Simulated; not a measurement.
Calculated with an electronic-structure code (gas phase, PBE0-D4/def2-TZVP geometries, no zero-point term in ΔE). CBS: MP2 limit from def2 TZ/QZ plus the TZ coupled-cluster correction, frozen cores. This one scheme is used for every species. Functionals use def2-TZVPP. B3LYP here is the variant with VWN-RPA as its local correlation; programs differ in this. Each species was taken in one conformer, which may not be the lowest.

Consider the substitution at a C–O bond: `COC(=O)C(F)(F)F` + `O[SiH]` → `CO[SiH]` + `O=C(O)C(F)(F)F`.

`COC(=O)C(F)(F)F`:

Z-matrix (Å, degrees):
```
C
O 1 1.430
H 1 1.090 2 110.1
H 1 1.087 2 105.6 3 119.7
H 1 1.090 2 110.2 3 -120.6
C 2 1.320 1 115.3 3 60.6
C 6 1.545 2 109.6 1 -179.9
O 6 1.193 2 127.1 1 0.0
F 7 1.333 6 110.5 2 -59.5
F 7 1.334 6 110.4 2 60.3
F 7 1.321 6 110.4 2 -179.6
```

`O[SiH]`:

```xyz
4

O    -0.670   -0.394   -0.013
Si    0.584    0.678   -0.178
H    -1.480   -0.122   -0.452
H     1.566   -0.162    0.643
```

`CO[SiH]`:

Cartesian coordinates in Å:
```
C 0.376 -0.614 -0.329
O 0.512 0.784 -0.207
Si -0.434 1.885 0.553
H 0.320 -0.879 -1.387
H -0.525 -0.966 0.185
H 1.254 -1.099 0.104
H -1.502 0.890 1.080
```

`O=C(O)C(F)(F)F`:

```xyz
8

O     1.390   -0.928    0.500
C     0.303   -0.546    0.201
O    -0.812   -1.266    0.189
C    -0.001    0.903   -0.240
F     1.102    1.628   -0.226
F    -0.890    1.460    0.581
F    -0.505    0.915   -1.474
H    -0.586   -2.165    0.469
```

(1) Is it downhill or uphill in electronic energy at CCSD(T)/CBS, and by how much? (An estimate is asked.)

(2) What do these levels give: B3LYP-D4, BHLYP-D4, PBE, r2SCANh, BHLYP, RPA@PBE/def2-TZVPP? (Estimate.)

Largest T1 diagnostic among the species: 0.016.

Answers

(1) The program gave: Uphill: ΔE = +3.3 kcal/mol.

(2) Computed: B3LYP-D4 1.9, BHLYP-D4 2.2, PBE 1.7, r2SCANh 2.6, BHLYP 2.3, RPA@PBE/def2-TZVPP 3.4 kcal/mol.

At CCSD(T), def2-SVP lies −1.1 kcal/mol from the extrapolated value and def2-TZVPP −0.2 kcal/mol. Leaving LDA and LC-ωPBE aside and taking each functional with its dispersion term where it has one, the values, not all of them listed here, spread over 1.2 kcal/mol, from revPBE-D4 to ωB97X-V.

Wall-clock times of runs on species here (4 to 11 atoms): revPBE-D4/def2-TZVPP single point (4 runs), 0.3 to 2.1 s each on 2 to 4 threads, plus one NVIDIA H100 GPU for one of the runs; PBE0-D4/def2-TZVP vibrational analysis (4 runs), 6 to 99 s each on 2 to 4 threads, plus one NVIDIA H100 GPU for one of the runs. They ran on AMD EPYC 7R13 or Arm Neoverse V2 (where recorded). Some hosts and some GPUs were shared, so the times are rough. The program was a development build.
